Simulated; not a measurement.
Born–Oppenheimer molecular dynamics of CH$_{6}$BClS (10 atoms, charge 0, multiplicity 1). It starts at the highest image of a converged band, a first-order saddle point between two minima.

Theory: RKS PBE/def2-SVP.

* ensemble: NVE (velocity Verlet)
* time step: 0.5 fs
* steps asked: 200
* starting velocities drawn for: 300 K
* seed: 11492

First frame:

```xyz
10
Properties=species:S:1:pos:R:3
B 0.024 0.435 0.044
Cl -0.072 -0.583 2.011
C 1.388 0.052 -0.645
H 1.425 -1.024 -0.908
H 1.471 0.621 -1.598
H 2.284 0.290 -0.036
H -1.059 0.131 -0.412
S -0.144 2.214 0.832
H 1.180 2.430 1.088
H -0.212 0.911 1.975
```

(1) What does the run give?

(2) What happens to the structure?

(3) How do temperature and energy run in time?

Answers

(1) All steps were run.

* steps done: 200
* time covered: 100 fs
* mean temperature over the second half: 398 K
* spread of the potential energy over the second half: 9.1 meV per atom
* mean potential energy of the second half above the start: -10.1 meV per atom

The conserved energy stayed within 0.25 meV per atom of its start (net change 0.18 meV per atom), so the integration is sound. The kinetic energy rose, since the run started high on the potential surface and went downhill. It ends in pieces (CH5BS + ClH), so much of that is their flight and rotation, not heat. A run of 0.1 ps of so small a system gives no equilibrium averages. The orbitals stay closed-shell, which can raise the energy where a bond breaks towards radicals; this wasn't checked here.

(2) Between its relaxed ends the band would form Cl2–H10 and break B1–Cl2, S8–H10. These pairs go: Cl2–H10 1.50 → 1.39 Å, B1–Cl2 2.22 → 3.31 Å, S8–H10 1.73 → 2.54 Å. In the last frame they stand as after the step (other bonds may differ from the relaxed reactants and products). It ends as CH5BS + ClH. Pairs count as bonded within 1.25 times the sum of covalent radii (0.12 Å more for H–H). The details hang on the random start.

(3) 
```json
{"time (fs)": "0", "T (K)": "300", "potential energy less start (eV)": "0.000", "conserved less start (meV/atom)": "0.00"}
{"time (fs)": "5", "T (K)": "148", "potential energy less start (eV)": "0.159", "conserved less start (meV/atom)": "0.12"}
{"time (fs)": "10", "T (K)": "114", "potential energy less start (eV)": "0.194", "conserved less start (meV/atom)": "0.16"}
{"time (fs)": "15", "T (K)": "140", "potential energy less start (eV)": "0.167", "conserved less start (meV/atom)": "0.16"}
{"time (fs)": "20", "T (K)": "174", "potential energy less start (eV)": "0.132", "conserved less start (meV/atom)": "0.16"}
{"time (fs)": "25", "T (K)": "171", "potential energy less start (eV)": "0.135", "conserved less start (meV/atom)": "0.16"}
{"time (fs)": "30", "T (K)": "65", "potential energy less start (eV)": "0.245", "conserved less start (meV/atom)": "0.23"}
{"time (fs)": "35", "T (K)": "166", "potential energy less start (eV)": "0.140", "conserved less start (meV/atom)": "0.19"}
{"time (fs)": "40", "T (K)": "208", "potential energy less start (eV)": "0.096", "conserved less start (meV/atom)": "0.10"}
{"time (fs)": "45", "T (K)": "261", "potential energy less start (eV)": "0.041", "conserved less start (meV/atom)": "0.06"}
{"time (fs)": "50", "T (K)": "226", "potential energy less start (eV)": "0.078", "conserved less start (meV/atom)": "0.14"}
{"time (fs)": "55", "T (K)": "266", "potential energy less start (eV)": "0.036", "conserved less start (meV/atom)": "0.11"}
{"time (fs)": "60", "T (K)": "382", "potential energy less start (eV)": "-0.084", "conserved less start (meV/atom)": "0.05"}
{"time (fs)": "65", "T (K)": "374", "potential energy less start (eV)": "-0.075", "conserved less start (meV/atom)": "0.08"}
{"time (fs)": "70", "T (K)": "341", "potential energy less start (eV)": "-0.041", "conserved less start (meV/atom)": "0.17"}
{"time (fs)": "75", "T (K)": "361", "potential energy less start (eV)": "-0.061", "conserved less start (meV/atom)": "0.23"}
{"time (fs)": "80", "T (K)": "401", "potential energy less start (eV)": "-0.104", "conserved less start (meV/atom)": "0.13"}
{"time (fs)": "85", "T (K)": "481", "potential energy less start (eV)": "-0.187", "conserved less start (meV/atom)": "0.06"}
{"time (fs)": "90", "T (K)": "495", "potential energy less start (eV)": "-0.200", "conserved less start (meV/atom)": "0.10"}
{"time (fs)": "95", "T (K)": "489", "potential energy less start (eV)": "-0.194", "conserved less start (meV/atom)": "0.14"}
{"time (fs)": "100", "T (K)": "473", "potential energy less start (eV)": "-0.177", "conserved less start (meV/atom)": "0.18"}
```

Run time: 6.2 min on 2 threads of Intel(R) Xeon(R) Platinum 8259CL CPU @ 2.50GHz (Skylake/Cascade Lake), on a shared host, peak memory 0.15 GiB.
